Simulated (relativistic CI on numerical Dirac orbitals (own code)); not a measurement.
# Slater and spin-orbit integrals, At XLVII

Calculated at this level of theory: Dirac-Coulomb-Breit CI, separate exchange-only KLI orbitals for each configuration, model QED (radiative potential, 1s self-energy scaled to tabulated hydrogen-like ionisation energies), unscaled Slater integrals (own radial code, finite nucleus).

Slater integrals F^k, G^k are unscaled and averaged over j, outside the closed core [Ar] 3d10; ζ comes from projecting the Hamiltonian with its Breit term on Σ l·s of the shell.

- 4s²4p⁶4d³: F^2(4d,4d) = 290790, F^4(4d,4d) = 198210, ζ(4d) = 125840 cm⁻¹; <r>(4d) = 0.3435, <r^2>(4d) = 0.135 (bohr units).
- 4s²4p⁶4d²4f: F^2(4d,4d) = 290610, F^4(4d,4d) = 198090, ζ(4d) = 125700, F^2(4d,4f) = 293830, F^4(4d,4f) = 190700, G^1(4d,4f) = 288780, G^3(4d,4f) = 203320, G^5(4d,4f) = 150700, ζ(4f) = 24763 cm⁻¹; <r>(4d) = 0.3438, <r^2>(4d) = 0.1352, <r>(4f) = 0.317, <r^2>(4f) = 0.1134 (bohr units).
- 4s²4p⁵4d⁴: ζ(4p) = 1.0189e+06, F^2(4d,4d) = 290730, F^4(4d,4d) = 198170, F^2(4p,4d) = 290490, G^1(4p,4d) = 358060, G^3(4p,4d) = 229890, ζ(4d) = 125430 cm⁻¹; <r>(4p) = 0.3441, <r^2>(4p) = 0.1343, <r>(4d) = 0.3436, <r^2>(4d) = 0.1351 (bohr units).

Question: Give the Racah parameters of the d shell in 4s²4p⁶4d³.

Answer: B = F²/49 − 5F⁴/441 = 3687 cm⁻¹ and C = 35F⁴/441 = 15731 cm⁻¹.

Averages of the first 10 configurations, taken without configuration mixing, which lowers the lowest level and can move excited configurations by several eV; other configurations of the list can lie among them:

```
Configuration  Parity  States  Average energy above the lowest level (eV)
    4s²4p⁶4d³    even     120                                        73.5
  4s²4p⁶4d²4f     odd     630                                       340.1
    4s²4p⁵4d⁴     odd    1260                                       369.9
     4s4p⁶4d⁴    even     420                                       641.4
   4s4p⁶4d³4f     odd    3360                                       905.3
  4s²4p⁶4d²5s    even      90                                       799.7
 4s²4p⁶4d4f5s     odd     280                                      1065.6
  4s²4p⁶4d²5p     odd     270                                       917.3
  4s²4p⁶4d²5d    even     450                                      1053.5
  4s²4p⁵4d³5s     odd    1440                                      1093.9
```

Timing: the calculation behind this needed 2.6 s on one thread of Arm Neoverse N1. The host was shared, so the time is rough.
